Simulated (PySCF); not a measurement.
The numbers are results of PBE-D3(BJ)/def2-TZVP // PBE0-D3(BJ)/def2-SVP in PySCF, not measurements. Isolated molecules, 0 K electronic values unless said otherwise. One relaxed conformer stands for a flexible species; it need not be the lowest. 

Reference species (SMILES): `c1coc(-c2cccs2)c1` (O–C–C–S torsion 180°) (neutral, multiplicity 1).

```yaml
HOMO–LUMO gap: 3.05 eV
hole reorganisation energy (four-point): 0.284 eV
LUMO: -1.90 eV
S1 oscillator strength: 0.552
```

Changed species: `B1(C)C=CC=C1c1cccs1` (C–C–C–S torsion 5°) (E = B(C); the reference has E = O).

Task: Give the shifts of the HOMO–LUMO gap, hole reorganisation energy (four-point), LUMO and S1 oscillator strength.

Result: the HOMO–LUMO gap falls by 1.76 eV, to 1.29 eV; the hole reorganisation energy (four-point) goes up by 0.081 eV, to 0.365 eV; the LUMO decreases by 1.65 eV, to -3.55 eV; the S1 oscillator strength drops by 0.455, to 0.097.
